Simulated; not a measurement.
Reaction (ligand exchange at a B–O bond): `COB(O)OC` + H₂S → `COB(O)S` + CH₃OH

Gas-phase electronic energies from the program, PBE0-D4/def2-TZVP geometries. CCSD(T)/CBS is the MP2 limit (def2-TZVPP, def2-QZVPP) plus CCSD(T) − MP2 in def2-TZVPP, frozen cores. This one scheme is used for every species. DFT in def2-TZVPP. One conformer a species, not always the lowest.

CCSD(T)/CBS gives +64.3 kJ/mol.

Q: Another level gave +66.2 kJ/mol. Which?
A. HF/def2-TZVPP
B. PBE-D4/def2-TZVPP
C. PBE0/def2-TZVPP
D. ωB97M-V/def2-TZVPP

A: D. ωB97M-V 66.2, HF/def2-TZVPP 81.6, PBE-D4 53.7, PBE0 58.7 kJ/mol.

Largest T1 diagnostic among the species: 0.012.

From PBE to PBE0 (25 % exact exchange), in def2-TZVPP and without D4, ΔE moves by +4.5 kJ/mol. In def2-TZVPP, CCSD(T) changes the Hartree–Fock value by −14.6 kJ/mol (the triples alone add −3.2 kJ/mol) and MP2 changes it by −19.7 kJ/mol.

CCSD(T)/CBS has its own doubt, a few kJ/mol and more with outer-core shells, so smaller differences from it don't rank the levels.

Wall-clock times of runs on species here: PBE0-D4/def2-TZVP relaxation (4 runs), 0.6 to 75 s each. They ran on 2 to 4 threads of AMD EPYC 7R13 or Intel Xeon 6975P-C (where recorded), plus one NVIDIA H100 GPU for one of the runs. Some shared hosts and GPUs; development build.
